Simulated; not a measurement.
Mean bond length (Å) of eight silicon and germanium compounds: PBE-D3(BJ) beside B3LYP-D3(BJ), computed with an electronic-structure code for isolated molecules in the bases named; differences from unrounded values. The eight are the first of their class met in an unordered collection, after screening for sound electronic states; none was chosen by its value. Each level has its own optimised geometry.

```tsv
molecule	basis	B3LYP-D3(BJ)	PBE-D3(BJ)	difference
C₃H₅ClOSi, SMILES [SiH2](C(=C=C)Cl)O	def2-SVP	1.407	1.416	0.009
C₂H₉NSi₂, SMILES [SiH3]N1C[SiH2]C1	def2-SVP	1.458	1.467	0.009
C3H5NOSi, SMILES N#CC[SiH2]C=O	def2-SVP	1.397	…	…
Si(H)(Cl)2(vinyl) (C₂H₄Cl₂Si), SMILES C=C[SiH](Cl)Cl	def2-SVP	1.513	…	…
BFH5NO2Si, SMILES OB(N[SiH2]F)O	def2-SVP	1.345	1.355	0.010
Si(H)(Cl)(Me)2 (C₂H₇ClSi), SMILES C[SiH](C)Cl	def2-SVP	1.394	1.402	0.007
N-methyl-N-silylethenamine (C3H9NSi), SMILES C=CN(C)[SiH3]	def2-SVP	1.309	1.318	0.009
ClH₅OSi₂, SMILES O[Si@H](Cl)[SiH3]	def2-SVP	1.628	…	…
```

Problem. What belongs in the gaps? (Estimate from the structure and the level; the computed values follow.)

Solution. 
- ClH₅OSi₂, SMILES O[Si@H](Cl)[SiH3], PBE-D3(BJ): 1.639
- ClH₅OSi₂, SMILES O[Si@H](Cl)[SiH3], difference: 0.010
- C3H5NOSi, SMILES N#CC[SiH2]C=O, PBE-D3(BJ): 1.407
- C3H5NOSi, SMILES N#CC[SiH2]C=O, difference: 0.009
- Si(H)(Cl)2(vinyl) (C₂H₄Cl₂Si), SMILES C=C[SiH](Cl)Cl, PBE-D3(BJ): 1.521
- Si(H)(Cl)2(vinyl) (C₂H₄Cl₂Si), SMILES C=C[SiH](Cl)Cl, difference: 0.008

PBE-D3(BJ) lies below B3LYP-D3(BJ) in 0 and above it in 8 of the eight; the mean signed difference is 0.009 and the largest 0.010 Å.
